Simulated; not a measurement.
Polarisabilities and homonuclear dispersion coefficients (atomic units). Calculated with a radial shooting solver on a logarithmic mesh with Libxc functionals: non-relativistic Kohn-Sham, PBE, spin-polarised, spherical densities, point nucleus; open shells are filled with parallel spins first. Response by self-consistent Sternheimer equations with the Hartree and adiabatic LDA kernel. For heavy and open-shell atoms this level of theory can miss by tens of per cent. "Uncoupled" leaves out the induced potential. Quadrupole and octupole values are given only where no p, d or f shell is open.

\begin{tabular}{lrrrrr}
species & configuration & alpha1 (bohr^3) & alpha1, uncoupled & C6 & recommended alpha1 \\ \hline
Ni & [Ar] 3d8 4s2 & 48.43 & 87.07 & 389.9 & 49 +/- 3 \\
Ni+ & [Ar] 3d9 & 9.292 & 12.42 & 32.27 & - \\
Ni2+ & [Ar] 3d8 & 3.477 & 4.351 & 9.720 & - \\
Ni3+ & [Ar] 3d7 & 1.763 & 2.162 & 4.167 & - \\
Ni4+ & [Ar] 3d6 & 1.072 & 1.323 & 2.187 & - \\
Ni5+ & [Ar] 3d5 & 0.7410 & 0.9361 & 1.312 & - \\
Ni6+ & [Ar] 3d4 & 0.5701 & 0.7500 & 0.8775 & - \\
\end{tabular}

Recommended values: Schwerdtfeger and Nagle, table of static dipole polarisabilities (2023 update), measured or computed.

Run times: 7 timed runs behind this took 0.47 to 0.67 s of wall time each (median 0.54 s), on one thread (processor not recorded).
